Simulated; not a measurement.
Species: C₂ClF₂ (charge -1, singlet). It need not be the lowest isomer of its formula. Whether it binds its extra electron was not tested at this geometry. 
Coordinates optimised at B3LYP-D3(BJ)/def2-TZVP:
```xyz
5

C      0.5580    -0.8025     0.0284
C     -0.7020    -0.4034     0.0659
F     -1.7428    -1.2854     0.1841
F     -1.2971     0.8328     0.0083
Cl     1.6602     0.6652    -0.1351
```
Charge -1, spin multiplicity 1.

Basis-set convergence of Hartree-Fock and CCSD correlation energies (hartree) with the program. Correlated levels leave the core frozen unless marked. Spin-orbit coupling is left out. Non-relativistic. This anion needs diffuse functions, which these sets lack.

| basis | functions | E(HF) | E(corr, CCSD) |
|---|---|---|---|
| cc-pV(D+d)Z | 79 | -734.05388 | -0.78897 |
| cc-pV(T+d)Z | 159 | -734.16007 | -1.02134 |
| cc-pV(Q+d)Z | 284 | (withheld) | (withheld) |

Problem. What belongs in the gaps?

Solution. 
- cc-pV(Q+d)Z, E(HF): -734.18747
- cc-pV(Q+d)Z, E(corr, CCSD): -1.10290
